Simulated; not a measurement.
Reactions of C2HF5 (`FC(F)C(F)(F)F`).

Gas-phase electronic energies from the program, PBE0-D4/def2-TZVP geometries. CCSD(T)/CBS is the MP2 limit (def2-TZVPP, def2-QZVPP) plus CCSD(T) − MP2 in def2-TZVPP, frozen cores. This one scheme is used for every species, atoms too. Functionals use def2-TZVPP. No spin–orbit coupling; open shells (•) take unrestricted orbitals. Spin–orbit coupling would lower the free atoms: a little for F. One conformer a species, not always the lowest.

```csv
reaction,CCSD(T)/CBS(def2) (kJ/mol)
`FC(F)C(F)(F)F` + ethanol → `CCOC(F)F` + trifluoromethane,-29
`FC(F)C(F)(F)F` + acetonitrile → `N#CCC(F)(F)F` + difluoromethane,4
`FC(F)C(F)(F)F` + `FC(F)(F)S` → `FC(F)(F)SC(F)(F)F` + difluoromethane,38
`FC(F)C(F)(F)F` + `FCC(F)F` → `FC(F)C(F)C(F)(F)C(F)F` + H–F,-1
`FC(F)C(F)(F)F` + F• → `F[C](F)C(F)(F)F`• + H–F,?
```

Fill in the missing values. (An estimate is asked.)

Computed: `FC(F)C(F)(F)F` + F• → `F[C](F)C(F)(F)F`• + H–F: -129.9 kJ/mol.

Largest T1 diagnostic: 0.014, for `F[C](F)C(F)(F)F`•.

Wall times of runs on species here: PBE0-D4/def2-TZVP vibrational analysis (13 runs), 1.2 s to 3.5 min each. They ran on 2 to 4 threads of various AMD EPYC, Arm Neoverse and Intel Xeon processors (where recorded), plus one NVIDIA H100 GPU for 4 of the runs. Some shared hosts and GPUs; development build.
